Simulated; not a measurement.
Method: PBE0-D4/def2-SVP run with an electronic-structure code. No frequencies were computed at this level.

Input:
```yaml
crystal:
  periodic: [false, false, false]
  atoms:
    - { symbol: C, position_ang: [-2.96197, -0.946603, -0.657501] }
    - { symbol: N, position_ang: [-1.786267, -1.081361, 0.162718] }
    - { symbol: C, position_ang: [-1.515347, -2.45738, 0.482417] }
    - { symbol: In, position_ang: [0.010843, 0.013726, -0.447176] }
    - { symbol: N, position_ang: [1.814057, -1.006882, 0.260425] }
    - { symbol: C, position_ang: [2.851655, -0.09116, 0.652991] }
    - { symbol: C, position_ang: [2.330819, -2.086629, -0.53956] }
    - { symbol: N, position_ang: [-0.046021, 2.07084, 0.302142] }
    - { symbol: C, position_ang: [-1.376797, 2.502588, 0.636903] }
    - { symbol: C, position_ang: [0.668371, 3.075582, -0.442074] }
    - { symbol: H, position_ang: [-3.069528, 0.096018, -0.964824] }
    - { symbol: H, position_ang: [-3.847388, -1.227721, -0.072913] }
    - { symbol: H, position_ang: [-2.942841, -1.585991, -1.554495] }
    - { symbol: H, position_ang: [-0.567488, -2.5119, 1.020121] }
    - { symbol: H, position_ang: [-2.311951, -2.842994, 1.131576] }
    - { symbol: H, position_ang: [-1.470084, -3.109485, -0.404765] }
    - { symbol: H, position_ang: [3.449437, 0.278595, -0.195701] }
    - { symbol: H, position_ang: [3.539899, -0.596392, 1.342611] }
    - { symbol: H, position_ang: [2.395162, 0.754443, 1.169775] }
    - { symbol: H, position_ang: [2.977047, -2.721434, 0.080285] }
    - { symbol: H, position_ang: [2.930855, -1.744322, -1.397874] }
    - { symbol: H, position_ang: [1.500049, -2.694445, -0.904799] }
    - { symbol: H, position_ang: [-1.950486, 2.857417, -0.234275] }
    - { symbol: H, position_ang: [-1.319863, 3.333288, 1.351945] }
    - { symbol: H, position_ang: [-1.906975, 1.6724, 1.105695] }
    - { symbol: H, position_ang: [0.114189, 3.442411, -1.32103] }
    - { symbol: H, position_ang: [0.863081, 3.938958, 0.207055] }
    - { symbol: H, position_ang: [1.627541, 2.66843, -0.769671] }
basis:
  gaussian: { orbitals: def2-svp }
hamiltonian:
  xc: pbe0
  dispersion: d4
relax:
  max_steps: 150
```

Output:

```
Functional definition: PBE0
2840 factors; integrals over basis functions are off by at most 2.8e-4 eV
mean field evaluation 1: about -16115.1497 eV, gradient 9.1e1 eV
mean field evaluation 2: about -16071.5896 eV, gradient 1.6e2 eV
mean field evaluation 4: about -16136.3345 eV, gradient 8.8e0 eV
mean field evaluation 8: about -16136.5798 eV, gradient 8.4e-1 eV
mean field evaluation 16: about -16136.5815 eV, gradient 2.9e-4 eV
mean field -16136.58149083 eV, -593.0084320203 hartree, gradient 7.3e-5 eV, S^2 0.000000; 0 other end points of the search recorded, 0 dependent functions left out
reference -16136.58153128 eV, -593.0084335069 hartree; 48, 48 occupied and 194, 194 virtual orbitals, 2840 factors
relax step   1: F+E_penalty+E_count = -16137.18758625 eV  Δ(F+E_penalty+E_count) = +0.000e0 eV  max|allowed force component| = 1.867e0 eV/Å  Δτ_max = 0.0000 Å  (31 SCF iters, accepted)
these checks for a lower state are left out or cut short: starts, cluster_reference, orbital_swaps, neighbouring_geometries, increment
2840 factors; integrals over basis functions are off by at most 2.9e-4 eV
mean field -16137.15237900 eV, -593.0294117736 hartree, gradient 9.7e-6 eV, S^2 0.000000; 0 other end points of the search recorded, 0 dependent functions left out
reference -16137.15241934 eV, -593.0294132558 hartree; 48, 48 occupied and 194, 194 virtual orbitals, 2840 factors
relax step   2: F+E_penalty+E_count = -16137.75935760 eV  Δ(F+E_penalty+E_count) = -5.718e-1 eV  max|allowed force component| = 4.738e-1 eV/Å  Δτ_max = 0.1718 Å  (36 SCF iters, accepted)
these checks for a lower state are left out or cut short: starts, cluster_reference, orbital_swaps, neighbouring_geometries, increment
2840 factors; integrals over basis functions are off by at most 2.9e-4 eV
mean field evaluation 32: about -16137.1981 eV, gradient 1.2e-4 eV
mean field -16137.19806349 eV, -593.0310906477 hartree, gradient 1.0e-5 eV, S^2 0.000000; 0 other end points of the search recorded, 0 dependent functions left out
reference -16137.19810297 eV, -593.0310920983 hartree; 48, 48 occupied and 194, 194 virtual orbitals, 2840 factors
relax step   3: F+E_penalty+E_count = -16137.81098585 eV  Δ(F+E_penalty+E_count) = -5.163e-2 eV  max|allowed force component| = 1.323e0 eV/Å  Δτ_max = 0.2000 Å  (36 SCF iters, accepted)
these checks for a lower state are left out or cut short: starts, cluster_reference, orbital_swaps, neighbouring_geometries, increment
2840 factors; integrals over basis functions are off by at most 2.9e-4 eV
mean field -16137.26008200 eV, -593.0333697859 hartree, gradient 1.3e-5 eV, S^2 0.000000; 0 other end points of the search recorded, 0 dependent functions left out
reference -16137.26012164 eV, -593.0333712427 hartree; 48, 48 occupied and 194, 194 virtual orbitals, 2840 factors
relax step   4: F+E_penalty+E_count = -16137.87701329 eV  Δ(F+E_penalty+E_count) = -6.603e-2 eV  max|allowed force component| = 2.658e-1 eV/Å  Δτ_max = 0.1905 Å  (29 SCF iters, accepted)
these checks for a lower state are left out or cut short: starts, cluster_reference, orbital_swaps, neighbouring_geometries, increment
2840 factors; integrals over basis functions are off by at most 3.0e-4 eV
mean field -16137.29619868 eV, -593.0346970494 hartree, gradient 9.0e-6 eV, S^2 0.000000; 0 other end points of the search recorded, 0 dependent functions left out
reference -16137.29623831 eV, -593.0346985056 hartree; 48, 48 occupied and 194, 194 virtual orbitals, 2840 factors
relax step   5: F+E_penalty+E_count = -16137.91012180 eV  Δ(F+E_penalty+E_count) = -3.311e-2 eV  max|allowed force component| = 3.673e-2 eV/Å  Δτ_max = 0.1004 Å  (31 SCF iters, accepted)
these checks for a lower state are left out or cut short: starts, cluster_reference, orbital_swaps, neighbouring_geometries, increment
2840 factors; integrals over basis functions are off by at most 3.0e-4 eV
mean field -16137.30087623 eV, -593.0348689460 hartree, gradient 1.1e-5 eV, S^2 0.000000; 0 other end points of the search recorded, 0 dependent functions left out
reference -16137.30091576 eV, -593.0348703986 hartree; 48, 48 occupied and 194, 194 virtual orbitals, 2840 factors
relax step   6: F+E_penalty+E_count = -16137.91447154 eV  Δ(F+E_penalty+E_count) = -4.350e-3 eV  max|allowed force component| = 7.609e-2 eV/Å  Δτ_max = 0.0673 Å  (29 SCF iters, accepted)
these checks for a lower state are left out or cut short: starts, cluster_reference, orbital_swaps, neighbouring_geometries, increment
2840 factors; integrals over basis functions are off by at most 3.0e-4 eV
mean field -16137.30283519 eV, -593.0349409366 hartree, gradient 9.6e-6 eV, S^2 0.000000; 0 other end points of the search recorded, 0 dependent functions left out
reference -16137.30287470 eV, -593.0349423884 hartree; 48, 48 occupied and 194, 194 virtual orbitals, 2840 factors
relax step   7: F+E_penalty+E_count = -16137.91601209 eV  Δ(F+E_penalty+E_count) = -1.541e-3 eV  max|allowed force component| = 2.865e-2 eV/Å  Δτ_max = 0.0288 Å  (30 SCF iters, accepted)
these checks for a lower state are left out or cut short: starts, cluster_reference, orbital_swaps, neighbouring_geometries, increment
2840 factors; integrals over basis functions are off by at most 3.0e-4 eV
mean field evaluation 64: about -16137.1990 eV, gradient 1.4e0 eV
mean field -16137.30296603 eV, -593.0349457449 hartree, gradient 8.7e-6 eV, S^2 0.000000; 0 other end points of the search recorded, 0 dependent functions left out
reference -16137.30300550 eV, -593.0349471953 hartree; 48, 48 occupied and 194, 194 virtual orbitals, 2840 factors
relax step   8: F+E_penalty+E_count = -16137.91659641 eV  Δ(F+E_penalty+E_count) = -5.843e-4 eV  max|allowed force component| = 1.077e-2 eV/Å  Δτ_max = 0.0250 Å  (31 SCF iters, accepted)
these checks for a lower state are left out or cut short: starts, cluster_reference, orbital_swaps, neighbouring_geometries, increment
2840 factors; integrals over basis functions are off by at most 3.0e-4 eV
mean field -16137.30304437 eV, -593.0349486236 hartree, gradient 8.6e-6 eV, S^2 0.000000; 0 other end points of the search recorded, 0 dependent functions left out
reference -16137.30308381 eV, -593.0349500731 hartree; 48, 48 occupied and 194, 194 virtual orbitals, 2840 factors
relax step   9: F+E_penalty+E_count = -16137.91681948 eV  Δ(F+E_penalty+E_count) = -2.231e-4 eV  max|allowed force component| = 8.478e-3 eV/Å  Δτ_max = 0.0166 Å  (31 SCF iters, accepted)
these checks for a lower state are left out or cut short: starts, cluster_reference, orbital_swaps, neighbouring_geometries, increment
2840 factors; integrals over basis functions are off by at most 2.9e-4 eV
mean field -16137.30344756 eV, -593.0349634407 hartree, gradient 9.0e-6 eV, S^2 0.000000; 0 other end points of the search recorded, 0 dependent functions left out
reference -16137.30348699 eV, -593.0349648896 hartree; 48, 48 occupied and 194, 194 virtual orbitals, 2840 factors
relax step  10: F+E_penalty+E_count = -16137.91710259 eV  Δ(F+E_penalty+E_count) = -2.831e-4 eV  max|allowed force component| = 1.857e-2 eV/Å  Δτ_max = 0.0287 Å  (31 SCF iters, accepted)
these checks for a lower state are left out or cut short: starts, cluster_reference, orbital_swaps, neighbouring_geometries, increment
2840 factors; integrals over basis functions are off by at most 2.9e-4 eV
mean field -16137.30373090 eV, -593.0349738532 hartree, gradient 8.6e-6 eV, S^2 0.000000; 0 other end points of the search recorded, 0 dependent functions left out
reference -16137.30377033 eV, -593.0349753021 hartree; 48, 48 occupied and 194, 194 virtual orbitals, 2840 factors
relax step  11: F+E_penalty+E_count = -16137.91723376 eV  Δ(F+E_penalty+E_count) = -1.312e-4 eV  max|allowed force component| = 1.223e-2 eV/Å  Δτ_max = 0.0166 Å  (31 SCF iters, accepted)
these checks for a lower state are left out or cut short: starts, cluster_reference, orbital_swaps, neighbouring_geometries, increment
2840 factors; integrals over basis functions are off by at most 2.9e-4 eV
mean field evaluation 96: about -16137.3040 eV, gradient 3.2e-4 eV
mean field -16137.30404233 eV, -593.0349852980 hartree, gradient 8.4e-6 eV, S^2 0.000000; 0 other end points of the search recorded, 0 dependent functions left out
reference -16137.30408176 eV, -593.0349867472 hartree; 48, 48 occupied and 194, 194 virtual orbitals, 2840 factors
relax step  12: F+E_penalty+E_count = -16137.91731105 eV  Δ(F+E_penalty+E_count) = -7.729e-5 eV  max|allowed force component| = 7.068e-3 eV/Å  Δτ_max = 0.0182 Å  (31 SCF iters, accepted)
2840 factors; integrals over basis functions are off by at most 2.9e-4 eV
mean field -16137.30404233 eV, -593.0349852980 hartree, gradient 8.4e-6 eV, S^2 0.000000; 1 other end points of the search recorded, 0 dependent functions left out
reference -16137.30408176 eV, -593.0349867472 hartree; 48, 48 occupied and 194, 194 virtual orbitals, 2840 factors
Total energy: -16137.91735049 eV, -593.0575239572 hartree
Atom 0 at    -2.873843    -0.896107    -0.552300 Å, force    -0.001761     0.001163     0.000695 eV/Å
Atom 1 at    -1.593424    -1.260266    -0.016154 Å, force    -0.003938    -0.004564    -0.000625 eV/Å
Atom 2 at    -1.491943    -2.645176     0.346483 Å, force     0.000237    -0.003114    -0.000968 eV/Å
Atom 3 at    -0.000280    -0.000103     0.001042 Å, force    -0.000150    -0.000531     0.004925 eV/Å
Atom 4 at     1.884901    -0.752061     0.087028 Å, force     0.003891    -0.003154    -0.001985 eV/Å
Atom 5 at     3.008773     0.019018     0.536453 Å, force     0.003170     0.001756    -0.000647 eV/Å
Atom 6 at     2.242749    -2.030563    -0.457973 Å, force    -0.000481    -0.002104     0.000961 eV/Å
Atom 7 at    -0.296293     2.006587     0.110222 Å, force    -0.001685     0.004461    -0.000368 eV/Å
Atom 8 at    -1.551870     2.586829     0.493002 Å, force    -0.003469     0.001468    -0.000516 eV/Å
Atom 9 at     0.665817     2.965635    -0.352435 Å, force     0.002221     0.001102     0.001006 eV/Å
Atom 10 at    -2.909502     0.171785    -0.818980 Å, force    -0.003319    -0.004224     0.000393 eV/Å
Atom 11 at    -3.695718    -1.079908     0.172667 Å, force     0.004873     0.002143    -0.006143 eV/Å
Atom 12 at    -3.131506    -1.468403    -1.470190 Å, force     0.000359     0.003449     0.004361 eV/Å
Atom 13 at    -0.507921    -2.874145     0.784599 Å, force    -0.002899    -0.002204    -0.001286 eV/Å
Atom 14 at    -2.254700    -2.928653     1.102985 Å, force     0.005320     0.003342    -0.005088 eV/Å
Atom 15 at    -1.637263    -3.331095    -0.517081 Å, force     0.001755     0.005748     0.007068 eV/Å
Atom 16 at     3.726437     0.255704    -0.279785 Å, force    -0.005414    -0.001172     0.006068 eV/Å
Atom 17 at     3.588941    -0.517723     1.317251 Å, force    -0.004228     0.002771    -0.004442 eV/Å
Atom 18 at     2.688316     0.975393     0.978340 Å, force     0.003062    -0.000547    -0.000790 eV/Å
Atom 19 at     2.768511    -2.666996     0.285846 Å, force    -0.003333     0.002878    -0.005615 eV/Å
Atom 20 at     2.921491    -1.947075    -1.334766 Å, force    -0.003032    -0.001023     0.003808 eV/Å
Atom 21 at     1.354087    -2.588839    -0.791745 Å, force     0.004961    -0.000218     0.000889 eV/Å
Atom 22 at    -2.061445     3.109758    -0.346150 Å, force     0.003612    -0.004333     0.006253 eV/Å
Atom 23 at    -1.427266     3.339254     1.300917 Å, force     0.000081    -0.005456    -0.004920 eV/Å
Atom 24 at    -2.247685     1.822772     0.873429 Å, force    -0.000393     0.003490    -0.000879 eV/Å
Atom 25 at     0.311288     3.532471    -1.240899 Å, force     0.002599    -0.001619     0.003392 eV/Å
Atom 26 at     0.906866     3.721333     0.425761 Å, force    -0.000330    -0.004244    -0.006052 eV/Å
Atom 27 at     1.612482     2.480569    -0.637564 Å, force    -0.001712     0.004737     0.000505 eV/Å
Dipole moment:     0.001363     0.001980    -0.060463 e Å
```

Cost: around 8 core-minutes (rough).
